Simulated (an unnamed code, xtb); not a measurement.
One start, two levels: C5H10Si, drawn as C[Si][C@H]1C[C@@H]1C.

```xyz
16

C     -0.4677    -1.2998     1.6297
C      0.7275    -0.2079    -0.3766
C      0.1162    -0.0316     1.0072
Si     0.5981     1.3068    -1.4764
C      1.6302    -0.0359     0.8394
C     -1.0884     1.3400    -2.2746
H     -1.5310    -1.3954     1.3271
H     -0.4183    -1.2189     2.7353
H      0.0750    -2.2176     1.3149
H      0.7047    -1.2342    -0.8016
H     -0.3265     0.9579     1.2539
H      2.0990     0.9640     0.9615
H      2.1481    -0.9664     1.1565
H     -1.2265     0.4238    -2.8847
H     -1.8683     1.3804    -1.4866
H     -1.1722     2.2346    -2.9251
```
Charge 0, spin multiplicity 1.

With GFN2-xTB as run in xtb the first stationary point (very flat minimum (lowest mode 18 cm⁻¹; its symmetry is not resolved)) lies 0.382 eV below the start; the intended bonds are there; point group C1.

**Question.** What does B3LYP (VWN5)/def2-TZVP, restricted (unnamed code) give from the same start?

**Answer.** The same connectivity: the first stationary point (minimum) lies 0.51 eV below the start; the intended bonds are there; point group C1.
Bonds (Å): C1–C3 1.509, C1–H7 1.093, C1–H8 1.094, C1–H9 1.092, C2–C3 1.540, C2–Si4 1.872, C2–C5 1.542, C2–H10 1.087, C3–C5 1.477, C3–H11 1.086, Si4–C6 1.911, C5–H12 1.083, C5–H13 1.083, C6–H14 1.097 (the first ones only); angles (°): C3–C1–H7 111.4, C3–C1–H8 110.8, C3–C1–H9 111.1, H7–C1–H8 107.8, H7–C1–H9 107.8, H8–C1–H9 107.8, C3–C2–Si4 118.8, C3–C2–C5 57.3, C3–C2–H10 113.2, Si4–C2–C5 118.6, Si4–C2–H10 120.1, C5–C2–H10 113.3, C1–C3–C2 119.3, C1–C3–C5 121.4 (the first ones only). B3LYP (VWN5): Another start of this set ends 2.09 eV lower at this level (C[SiH]1CC=CC1; Cs). Bonds are judged by distance (1.2 times the sum of covalent radii, 1.32 for bridging hydrogen, 1.5 where pieces are held stiffly; atoms across a flat four-ring of two O, N, S or halogen bridges, and doubly bridged s-block atoms, are not joined).
